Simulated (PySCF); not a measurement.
A GIAO shielding run with PySCF 2.14 (density fitting, non-relativistic, gas phase) on SMILES CN[SiH2]Cc1ccccn1, C7H12N2Si:

```
$ OMP_NUM_THREADS=1 python probes_run.py task.json out

{"job": {"kind": "nmr", "xc": "PBE0", "basis": "pcSseg-1"}, "charge": 0, "multiplicity": 1}
C      4.137379     0.294591     0.233184
N      2.886701    -0.403694     0.403527
Si     1.366274     0.356938     0.162341
C      0.077465    -1.013841     0.467955
C     -1.259668    -0.482112     0.120496
C     -1.745907    -0.539667    -1.186651
C     -2.982272     0.006418    -1.468935
C     -3.702475     0.600685    -0.442008
C     -3.134867     0.613153     0.820362
N     -1.952899     0.091785     1.098181
H      4.033568     0.994718    -0.591703
H      4.935539    -0.411386    -0.003225
H      4.427712     0.860631     1.124619
H      2.959838    -1.125671     1.105064
H      1.355764     0.793656    -1.239668
H      1.054684     1.509721     1.020840
H      0.084683    -1.301377     1.516943
H      0.310482    -1.886779    -0.138457
H     -1.154980    -1.009408    -1.958751
H     -3.383764    -0.028233    -2.472073
H     -4.673071     1.037398    -0.618548
H     -3.650599     1.061859     1.660296
```

Hardware: 1 thread of an Arm Neoverse N1, shared host. The job also computes population analyses, field gradients, ring-centre shieldings.

**Question.** How large is the calculation?

**Answer.** 82 electrons, 237 basis functions and 1238 auxiliary functions.

**Question.** How long does it take, and how much memory does it need?

**Answer.** 2.1 min of wall time, with 14 SCF cycles and 5 response iterations; peak memory 1.1 GiB. Times on a shared host scatter by some tens of per cent.
